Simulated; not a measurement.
A set of 12 reactions (hydrolysis), with CCSD(T)/CBS values in kJ/mol:

```json
{"reaction": "`CBC(F)Cl` + H₂O → `OC(F)Cl` + `BC`", "ΔE": "54.7"}
{"reaction": "`C[S][Cd][Cl]` + H₂O → `C[S][Cd][OH]` + HCl", "ΔE": "119.2"}
{"reaction": "`[CH3][GeH2][C](=O)O` + H₂O → `O=C(O)O` + `[CH3][GeH3]`", "ΔE": "-10.7"}
{"reaction": "`CC(N)N[SiH3]` + H₂O → `CC(N)O` + `N[SiH3]`", "ΔE": "3.6"}
{"reaction": "`BCC(C)=S` + H₂O → `CC(O)=S` + `BC`", "ΔE": "-14.4"}
{"reaction": "`O=C([SiH3])[SeH]` + H₂O → `O[SiH3]` + `O=C[SeH]`", "ΔE": "-88.1"}
{"reaction": "`B[SiH](N)[SiH2]F` + H₂O → `N[SiH](O)[SiH2]F` + BH₃", "ΔE": "-114.0"}
{"reaction": "`CNBO` + H₂O → `OBO` + CH₃NH₂", "ΔE": "-11.9"}
{"reaction": "`CB(N)O` + H₂O → `CB(O)O` + NH₃", "ΔE": "-13.4"}
{"reaction": "`CB(C)[SiH2]F` + H₂O → `CB(C)O` + `F[SiH3]`", "ΔE": "-160.8"}
{"reaction": "`F[SiH](S)S` + H₂O → `O[SiH](S)S` + H–F", "ΔE": "37.2"}
{"reaction": "`O=CB[TeH]` + H₂O → `OB[TeH]` + `C=O`", "ΔE": "-112.3"}
```

Isolated molecules relaxed with PBE0-D4/def2-TZVP; ΔE leaves out vibrations. CBS: MP2 limit from def2 TZ/QZ plus the TZ coupled-cluster correction, frozen cores. Small cases extrapolate CCSD(T) itself. Functionals use def2-TZVPP. B3LYP here is the variant with VWN-RPA as its local correlation; programs differ in this. def2 core potentials past Kr. For Cd, Ge, Se, Te outer-core shells are correlated without core-valence functions, which leaves a few kJ/mol of doubt a bond. Scalar relativity is left out up to krypton. Each species was taken in one conformer, which may not be the lowest. Close contacts that the SMILES don't draw, and that count in the energies: Cl···B 2.39 Å in `CBC(F)Cl`.

(1) Give the mean, mean absolute and largest difference (level minus CCSD(T)/CBS, kJ/mol) for: PBE0-D4, ωB97X-V, PBE, r2SCAN, PBE0, B3LYP, HF/def2-TZVPP, SCS-MP2/def2-TZVPP, CCSD(T)/def2-TZVPP, HF/def2-QZVPP, MP2/def2-QZVPP, SCS-MP2/def2-QZVPP, MP2/CBS(def2), CCSD/CBS(def2). (Estimate.)

The largest T1 diagnostic in the set is 0.017, for `O=CB[TeH]` (customary mark 0.02).

CCSD(T)/CBS is a level of theory with its own doubt, and the functionals carry their triple-zeta basis error, so these figures describe this set and don't rank the functionals.

Results:

(1) Computed: 
```tsv
level	mean	mean absolute	largest
PBE0-D4	-1.5	5.9	-16.6
ωB97X-V	-7.1	7.5	-17.5
PBE	-3.4	8.6	-26.0
r2SCAN	-6.9	7.7	-24.8
PBE0	-4.3	7.1	-20.8
B3LYP	-9.7	10.5	-25.6
HF/def2-TZVPP	-17.1	22.2	-38.4
SCS-MP2/def2-TZVPP	-6.7	6.7	-12.8
CCSD(T)/def2-TZVPP	-4.0	4.0	-6.3
HF/def2-QZVPP	-16.9	22.0	-37.8
MP2/def2-QZVPP	-1.3	3.3	-8.7
SCS-MP2/def2-QZVPP	-4.4	4.5	-12.1
MP2/CBS(def2)	0.4	3.2	-7.8
CCSD/CBS(def2)	-1.5	2.4	-5.4
```

Wall-clock times of runs on species here (2 to 15 atoms): PBE0-D4/def2-TZVPP single point (36 runs), 0.15 to 6.5 s each on 2 to 4 threads; wB97X-V/def2-TZVPP single point (36 runs), 0.4 to 17 s each on 2 to 4 threads; CCSD(T)/def2-QZVPP single point (13 runs), 0.75 to 49 s each on 2 to 4 threads, plus one NVIDIA H100 GPU for 5 of the runs; PBE0-D4/def2-TZVP relaxation (36 runs), 0.65 s to 5.3 min each on 2 to 4 threads; CCSD(T)/def2-TZVPP single point (36 runs), 0.25 s to 18 min each on 2 to 4 threads, plus one NVIDIA H100 GPU for 3 of the runs; PBE0-D4/def2-TZVP vibrational analysis (28 runs), 0.8 s to 3.4 min each on 2 to 4 threads. They ran on various AMD EPYC, Arm Neoverse and Intel Xeon processors (where recorded). Some hosts and some GPUs were shared, so the times are rough. The program was a development build.
